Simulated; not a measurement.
Gas-phase electronic energies from the program, PBE0-D4/def2-TZVP geometries. CCSD(T)/CBS adds triple-zeta CCSD(T) − MP2 to the extrapolated MP2 energy (def2 sets, frozen cores). This one scheme is used for every species. Functionals use def2-TZVPP. B3LYP here is the variant with VWN-RPA as its local correlation; programs differ in this. Each species was taken in one conformer, which may not be the lowest.

Consider the ligand exchange at the Si–N bond: `C[SiH](N)O` + `N[SiH](O)F` → `C[Si@H](O)N[Si@@H](O)F` + NH₃.

**Question.** Is it downhill or uphill in electronic energy at CCSD(T)/CBS, and by how much? (Estimate.)

**Answer.** Computed: Downhill: ΔE = -4.3 kcal/mol.

**Question.** What do these levels give: PBE-D4, PBE0-D4, ωB97X-V, PBE, r2SCAN, PBE0, B3LYP, MP2/def2-TZVPP, CCSD(T)/def2-TZVPP, HF/def2-QZVPP, MP2/CBS(def2), CCSD/CBS(def2)? (Estimate.)

**Answer.** The program gave: PBE-D4 -4.2, PBE0-D4 -4.3, ωB97X-V -4.2, PBE -2.8, r2SCAN -3.8, PBE0 -2.9, B3LYP -2.2, MP2/def2-TZVPP -4.6, CCSD(T)/def2-TZVPP -4.7, HF/def2-QZVPP -2.2, MP2/CBS(def2) -4.2, CCSD/CBS(def2) -3.9 kcal/mol.

Largest T1 diagnostic among the species: 0.011.

The D4 term adds −2.3 kcal/mol with B3LYP and −1.4 kcal/mol with PBE0; it sums over pairs of atoms, weighted by their polarisabilities, and B3LYP, whose exchange is more repulsive, gets the larger term. In def2-TZVPP, CCSD(T) changes the Hartree–Fock value by −2.5 kcal/mol (the triples alone add −0.5 kcal/mol) and MP2 changes it by −2.4 kcal/mol.

Wall-clock times of runs on species here (4 to 15 atoms): PBE0-D4/def2-TZVPP single point (4 runs), 0.46 to 3.5 s each on 2 threads, plus one NVIDIA H100 GPU for one of the runs; PBE0-D4/def2-TZVP vibrational analysis (3 runs), 7.5 s to 2.5 min each on 2 threads. The processor was AMD EPYC 7R13 (where recorded). Some hosts and some GPUs were shared with other jobs. The program was a development build.
